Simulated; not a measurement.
Tm+, 68 electrons, occupied as [Xe] 4f13 6s1.

Method: scalar-relativistic Kohn-Sham, LDA (Slater exchange, Perdew-Wang correlation), spin-unpolarised, spherical densities, point nucleus; computed with a radial shooting solver on a logarithmic mesh with Libxc functionals.

Energy parts (eV):
| part | energy |
|---|---|
| total | -368953.24 |
| kinetic | 400983.49 |
| electron-nucleus | -906653.88 |
| Hartree | 144242.06 |
| exchange-correlation | -7524.91 |

Orbitals (lengths in bohr, moments of r in powers of bohr; r(max) is where P^2 peaks):
orbital,occ.,eigenvalue (eV),r(max)
1s,2,-59245.88,0.01262
2s,2,-10002.40,0.07194
2p,6,-8835.567,0.05856
3s,2,-2252.616,0.2034
3p,6,-1899.340,0.2003
3d,10,-1462.444,0.1632
4s,2,-448.5268,0.4644
4p,6,-332.3907,0.4857
4d,10,-178.1846,0.5011
5s,2,-60.3653,1.090
5p,6,-33.8541,1.253
4f,13,-10.0601,0.4951
6s,1,-9.4420,3.078
5d,0,-6.8444,1.982
6p,0,-5.6449,4.035

The highest occupied level is 6s at -9.442 eV. For comparison, the ionisation energy in NIST's Atomic Spectra Database is 12.07 eV (semi-empirical). In exact Kohn-Sham theory the highest level is minus the ionisation energy, but local and semilocal functionals leave it too shallow, through self-interaction and a potential that decays too fast; potentials with the right tail come closer. Summed over all electrons, <r^2> = 51.32 bohr^2, which gives a Langevin (diamagnetic) susceptibility term of -40.6 x 10^-6 cm^3/mol. The density falls to 0.001 e/bohr^3 at r = 4.34 bohr.

Beside tabulated values, note that spin-unpolarised runs miss the spin-polarisation part of the exchange energy of open shells.

Cost: the run behind this needed 0.16 s (wall time) on one thread (processor not recorded).
